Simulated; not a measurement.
Reactions of BClFH3Si, SMILES `B[SiH](F)Cl`.

Isolated molecules relaxed with PBE0-D4/def2-TZVP; ΔE leaves out vibrations. CCSD(T)/CBS adds triple-zeta CCSD(T) − MP2 to the extrapolated MP2 energy (def2 sets, frozen cores). This one scheme is used for every species. Functionals use def2-TZVPP. def2 core potentials past Kr. For As, Ge, Sn outer-core shells are correlated without core-valence functions, which leaves a few kJ/mol of doubt a bond. Scalar relativity is left out up to krypton. Each species was taken in one conformer, which may not be the lowest.

```csv
reaction,B2PLYP (kJ/mol)
`B[SiH](F)Cl` + `C=C([SiH3])SC` → `BC(=C)SC` + `F[SiH]([SiH3])Cl`,-45
`B[SiH](F)Cl` + `CB[SiH](O)[SiH3]` → `B[SiH](O)F` + `CB[SiH]([SiH3])Cl`,-22
`B[SiH](F)Cl` + `[SH][GeH3]` → `F[SiH](Cl)[S][GeH3]` + BH₃,-86
`B[SiH](F)Cl` + `[SiH3]O[AsH2]` → `B[Si](F)(Cl)O[SiH3]` + `[AsH3]`,-162
`B[SiH](F)Cl` + `CB(N)[SiH3]` → `B[SiH]([SiH3])Cl` + `CB(N)F`,-24
`B[SiH](F)Cl` + `BC(=C)[NH][GeH3]` → `F[SiH](Cl)[NH][GeH3]` + `BC(B)=C`,-162
`B[SiH](F)Cl` + `B[SiH2]N[SiH3]` → `B[SiH](B)F` + `[SiH3]N[SiH2]Cl`,-12
`B[SiH](F)Cl` + `CC(C)=CF` → `B[SiH](C)Cl` + `C/C(F)=C\F`,187
`B[SiH](F)Cl` + `N[SiH](O)[SnH3]` → `B[SiH](Cl)[SnH3]` + `N[SiH](O)F`,-42
`B[SiH](F)Cl` + `[OH][SnH3]` → `B[SiH2]F` + `[OH][SnH2][Cl]`,4
```

Task: Give the CCSD(T)/CBS values in the same order. (Best estimate.)

Result: The calculation gave: -41, -24, -93, -167, -22, -164, -13, 191, -49, 2 kJ/mol.

Largest T1 diagnostic: 0.014, for `[OH][SnH3]`.

Wall-clock times of runs on species here (4 to 14 atoms): PBE0-D4/def2-TZVPP single point (31 runs), 0.35 to 19 s each on 2 to 4 threads, plus one NVIDIA H100 GPU for one of the runs; PBE0-D4/def2-TZVP vibrational analysis (22 runs), 3.5 s to 7 min each on 2 to 4 threads. They ran on various AMD EPYC, Arm Neoverse and Intel Xeon processors (where recorded). Some hosts and some GPUs were shared with other jobs. The program was a development build.
